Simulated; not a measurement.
Values are calculated unless marked as measured or tabulated.
Rg, 111 electrons, occupied as [Rn] 5f14 6d10 7s1 (a chosen configuration; the ground configuration is not known). Level of theory: Dirac Kohn-Sham, revPBE, spin-unpolarised, spherical densities, point nucleus (a radial shooting solver on a logarithmic mesh with Libxc functionals).

Spin-orbit splittings of the eigenvalues, e(l+1/2) - e(l-1/2), with zeta = 2 splitting/(2l+1) and mean radii in bohr:

shell  occ.  splitting (eV)  zeta (eV)  <r> j=l-1/2  <r> j=l+1/2
2p        6           10360       6904      0.03180      0.04509
3p        6            2500       1667       0.1002       0.1239
3d       10           429.2      171.7       0.1056       0.1121
4p        6           709.2      472.8       0.2282       0.2716
4d       10           114.9      45.95       0.2631       0.2746
4f       14           33.65      9.613       0.2540       0.2594
5p        6           201.0      134.0       0.4696       0.5553
5d       10           28.41      11.36       0.5890       0.6148
5f       14           5.814      1.661       0.7236       0.7414
6p        6           40.17      26.78        1.022        1.267
6d       10           2.717      1.087        1.761        1.944

Cost: the calculation behind this took 0.24 s of wall time on one thread (processor not recorded).
